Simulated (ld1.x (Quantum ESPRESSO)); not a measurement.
**Which change was made? (Am, TM)**

| Item | Value |
| --- | --- |
| Element | americium (Am) |
| Generator | ld1.x (Quantum ESPRESSO) 7.5 |
| Type | norm-conserving Troullier–Martins (Kleinman–Bylander form) |
| Functional | PBE |
| Relativity | scalar-relativistic |
| Frozen core | [Xe] 4f14 5d10 |
| Valence charge | 17 |
| Reference configuration | 5f7 6s2 6p6 6d0 7s1.75 7p0.25 |
| Partial waves | 6p (bound): rc 2.00 bohr; 6d (bound, empty): rc 4.00 bohr; 5f (bound): rc 1.40 bohr; 6s (bound): rc 1.30 bohr |
| Local potential | the s channel |
| Core correction | none |

Occupied shells without a wave of their own: 7p, 7s. They enter only through the test configuration that unscreens the potential.

Cutoffs, loose and tight: the cutoffs (Ry, on a coarse ladder) from which the occupation-weighted sum of valence levels, in a spherical-Bessel basis at the reference potential, stays within 10 and 1 mRy of its value at 400 Ry. They do not see the model core or the augmentation charge, which bear on the density cutoff. Test errors are all-electron minus pseudo excitation energies from the reference, over the configurations 5f7 6s2 6p6 6d0 7s2 7p0; 5f7 6s2 6p6 6d0 7s1 7p0; 5f7 6s2 6p6 6d0 7s0 7p0; 5f6 6s2 6p6 6d1 7s1 7p0; 5f6 6s2 6p6 6d0 7s0 7p0; 5f7 6s2 6p6 6d1 7s0 7p0; 5f6 6s2 6p6 6d0 7s2 7p0; variants that change the core or the reference have their own tests.

The base gives: outcome: generated; cutoff, loose: 140 Ry; cutoff, tight: 160 Ry; bound ghosts: none; largest test error (meV): -293.

(1) After one change the result is: outcome: generated; cutoff, loose: 110 Ry; cutoff, tight: 140 Ry; bound ghosts: none; largest test error (meV): -264. Which change was it?
A. all radii scaled by about 1.39 (s 1.80, p 2.78, d 5.54, f 1.94 bohr)
B. all radii scaled by about 0.84 (s 1.08, p 1.68, d 3.36, f 1.18 bohr)
C. all radii scaled by about 1.14 (s 1.48, p 2.28, d 4.56, f 1.60 bohr)

Results:

(1) C. The others give: all radii scaled by about 1.39 (s 1.80, p 2.78, d 5.54, f 1.94 bohr) → outcome: generated, misses its reference levels by 0.28 eV; cutoff, loose: 90 Ry; cutoff, tight: 140 Ry; bound ghosts: none; largest test error (meV): -1288 | all radii scaled by about 0.84 (s 1.08, p 1.68, d 3.36, f 1.18 bohr) → outcome: failed: run_pseudo: Errors in PS-KS equation.

Timing: 4 timed runs behind this (1 unconverged or failed) lasted 0.7 to 3.9 s of wall time each, on one thread (processor not recorded).
